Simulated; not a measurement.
Reaction (redistribution): `[SiH3][GeH2][GeH2][GeH3]` + `C=C[N]([GeH3])[SiH2]Cl` → `[GeH3][GeH2][GeH2][GeH3]` + `C=CN([SiH3])[SiH2]Cl`

Computed with an electronic-structure code on PBE0-D4/def2-TZVP structures; ΔE is electronic, products minus reactants. CBS: MP2 limit from def2 TZ/QZ plus the TZ coupled-cluster correction, frozen cores. Functionals use def2-TZVPP. For Ge outer-core shells are correlated without core-valence functions, which leaves a few kJ/mol of doubt a bond. Scalar relativity is left out up to krypton. Each species was taken in one conformer, which may not be the lowest.

```json
{"level": "ωB97M-V", "ΔE (kcal/mol)": "-11.0"}
{"level": "B2PLYP", "ΔE (kcal/mol)": "-9.9"}
{"level": "MP2/def2-TZVPP", "ΔE (kcal/mol)": "-10.0"}
{"level": "SCS-MP2/def2-QZVPP", "ΔE (kcal/mol)": "-9.9"}
```

(1) What does CCSD(T)/CBS give? (An estimate is asked.)

Largest T1 diagnostic among the species: 0.012.

Answers

(1) The program gave: -9.6 kcal/mol. The listed levels differ from it by -1.4, -0.3, -0.4, -0.3 kcal/mol.

From PBE to PBE0 (25 % exact exchange), in def2-TZVPP and without D4, ΔE moves by −0.9 kcal/mol.

CCSD(T)/CBS has its own doubt, a few kJ/mol and more with outer-core shells, so smaller differences from it don't rank the levels.

Wall-clock times of runs on species here (14 atoms): MP2/def2-QZVPP single point (4 runs), 7 to 18 s each on one NVIDIA H100 GPU, with 2 to 3 threads; PBE0-D4/def2-TZVP vibrational analysis (2 runs), 2.6 to 2.9 min each on one NVIDIA H100 GPU, with 3 threads. The processor was AMD EPYC 7R13 (where recorded). Some hosts and some GPUs were shared with other jobs. The program was a development build.
